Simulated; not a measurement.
`C[CH2][In]([F])[Cl]` + H₂ → `C[CH2][InH][F]` + HCl at 700 K and 1 bar (hydrogenolysis of the In–Cl bond).

Program: an electronic-structure code. Geometries: PBE0-D4/def2-TZVP. ΔE: electronic, gas phase. CCSD(T)/CBS adds triple-zeta CCSD(T) − MP2 to the extrapolated MP2 energy (def2 sets, frozen cores). This one scheme is used for every species. Elements past krypton have def2 core potentials. For In outer-core shells are correlated without core-valence functions, which leaves a few kJ/mol of doubt a bond. Each species was taken in one conformer, which may not be the lowest.

```json
{"species": "`C[CH2][In]([F])[Cl]`", "CCSD(T)/CBS energy (Eh)": "-828.58684", "H − E (kJ/mol)": "256.1", "S (J/(mol·K))": "510.8"}
{"species": "H₂", "CCSD(T)/CBS energy (Eh)": "-1.17544", "H − E (kJ/mol)": "46.8", "S (J/(mol·K))": "155.3"}
{"species": "`C[CH2][InH][F]`", "CCSD(T)/CBS energy (Eh)": "-369.34165", "H − E (kJ/mol)": "261.9", "S (J/(mol·K))": "464.3"}
{"species": "HCl", "CCSD(T)/CBS energy (Eh)": "-460.38127", "H − E (kJ/mol)": "38.4", "S (J/(mol·K))": "211.8"}
```

H − E and S are ideal-gas, rigid-rotor, harmonic terms from PBE0-D4/def2-TZVP, for one conformer and one mirror image of each species. The MP2-based limit puts H₂ 0.8 mEh under its directly extrapolated value; such offsets cancel only in part. 1 Eh = 2625.50 kJ/mol, R = 8.31446 J/(mol·K).

**Question.** By hand: ΔE, ΔH, ΔS and ΔG.

**Answer.** ΔE = (-369.34165) + (-460.38127) − (-828.58684) − (-1.17544) = 0.03936 Eh = 103.3 kJ/mol. Δ(H − E) = 261.9 + 38.4 − 256.1 − 46.8 = -2.6, so ΔH = 100.7 kJ/mol. ΔS = 464.3 + 211.8 − 510.8 − 155.3 = 10.0 J/(mol·K). ΔG = 100.7 − 700 × (10.0)/1000 = 93.7 kJ/mol.

**Question.** By hand: the equilibrium constant, and the temperature at which ΔG would vanish if ΔH and ΔS stayed fixed.

**Answer.** log₁₀ K = −ΔG/(RT ln 10) = -7.0. ΔG = 0 at ΔH/ΔS = 10070 K, far beyond where these terms or the molecules hold.

The number of gas molecules stays the same, so ΔS is small and ΔH decides. A doubt of 5 kJ/mol in ΔE shifts log₁₀ K by 0.4 here. Other conformers and mirror images would add mixing entropy, several J/(mol·K) or more a flexible species. Modes under 60 cm⁻¹, often nearly free rotors, make the harmonic entropy too high. These are equilibria of isolated gas molecules and say nothing of rates. Largest T1 diagnostic: 0.014 (customary marks: 0.02 for closed shells, 0.045 for open ones).

Wall times of runs on species here (2 to 10 atoms): PBE0-D4/def2-TZVP relaxation (4 runs), 0.15 to 91 s each; PBE0-D4/def2-TZVP vibrational analysis (4 runs), 0.15 s to 3.2 min each. They ran on 2 to 4 threads of Arm Neoverse V2 (where recorded). Some hosts were shared, and the program was a development build.
